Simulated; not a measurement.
Consider the germylene formation by 1,1-elimination: `C=C[CH2][GeH]([F])[F]` → `[F][Ge][F]` + `C=CC`.

Isolated molecules relaxed with PBE0-D4/def2-TZVP; ΔE leaves out vibrations. CCSD(T)/CBS is the MP2 limit (def2-TZVPP, def2-QZVPP) plus CCSD(T) − MP2 in def2-TZVPP, frozen cores. Functionals use def2-TZVPP. For Ge outer-core shells are correlated without core-valence functions, which leaves a few kJ/mol of doubt a bond. Scalar relativity is left out up to krypton. Each species was taken in one conformer, which may not be the lowest.

`C=C[CH2][GeH]([F])[F]`:

Z-matrix (Å, degrees):
```
C
C 1 1.489
Ge 1 1.942 2 110.6
H 1 1.093 2 112.1 3 -118.1
H 1 1.093 2 111.9 3 119.9
C 2 1.327 1 124.8 3 -106.3
H 2 1.087 1 116.0 3 71.9
F 3 1.731 1 109.0 2 -173.8
F 3 1.731 1 107.9 2 -61.1
H 3 1.531 1 119.4 2 61.8
H 6 1.086 2 121.7 1 -1.8
H 6 1.083 2 121.3 1 178.8
```

`[F][Ge][F]`:

Cartesian coordinates in Å:
```
F 1.172 -0.572 -0.403
Ge -0.453 -0.576 0.232
F -0.718 1.148 0.171
```

`C=CC`:

Z-matrix (Å, degrees):
```
C
C 1 1.490
H 1 1.095 2 111.0
H 1 1.095 2 111.0 3 118.3
H 1 1.092 2 111.5 3 -120.8
C 2 1.325 1 125.1 3 120.8
H 2 1.088 1 116.2 3 -59.2
H 6 1.084 2 121.6 1 -180.0
H 6 1.086 2 121.4 1 0.0
```

```csv
level,ΔE (eV)
BLYP-D4,-0.07
CAM-B3LYP-D4,0.24
B2PLYP,0.21
revPBE,-0.06
BHLYP,0.22
HF/def2-SVP,0.37
MP2/def2-TZVPP,0.60
MP2/CBS(def2),0.47
```

Problem. What does CCSD(T)/CBS give? (Estimate.)

Solution. Computed: +0.37 eV. The listed levels differ from it by -0.44, -0.13, -0.16, -0.43, -0.15, 0.00, 0.23, 0.10 eV.

Problem. What do rigid-rotor, harmonic-oscillator terms from PBE0-D4/def2-TZVP frequencies (298.15 K, 1 bar) make of the CCSD(T)/CBS value? (Best estimate.)

Solution. The program gave: ΔZPE = 0.00 eV, ΔH = +0.39 eV, ΔS = 157 J/(mol·K), ΔG = -0.09 eV. Modes under 50 cm⁻¹ make the entropy rough.

Largest T1 diagnostic among the species: 0.015.

Leaving LDA and LC-ωPBE aside and taking each functional with its dispersion term where it has one, the values, not all of them listed here, spread over 0.65 eV, from BLYP-D4 to PBE-QIDH. LDA lies +0.41 eV from PBE without D4. At CCSD(T), def2-SVP lies +0.03 eV from the extrapolated value and def2-TZVPP +0.13 eV. From r2SCAN to r2SCAN0 (25 % exact exchange), in def2-TZVPP and without D4, ΔE moves by +0.10 eV.

CCSD(T)/CBS has its own doubt, a few kJ/mol and more with outer-core shells, so smaller differences from it don't rank the levels.

Wall times of runs on species here (3 to 12 atoms): BLYP-D4/def2-TZVPP single point (3 runs), 0.4 to 2 s each on 2 to 3 threads, plus one NVIDIA H100 GPU for one of the runs; CAM-B3LYP-D4/def2-TZVPP single point (3 runs), 0.65 to 2 s each on 2 to 3 threads, plus one NVIDIA H100 GPU for one of the runs; CCSD(T)/def2-TZVPP single point (3 runs), 2.5 to 11 s each on 2 to 3 threads, plus one NVIDIA H100 GPU for one of the runs; PBE0-D4/def2-TZVP vibrational analysis (3 runs), 3.8 s to 2.4 min each on 2 to 3 threads, plus one NVIDIA H100 GPU for one of the runs. The processor wasn't recorded. Some GPUs were shared, and the program was a development build.
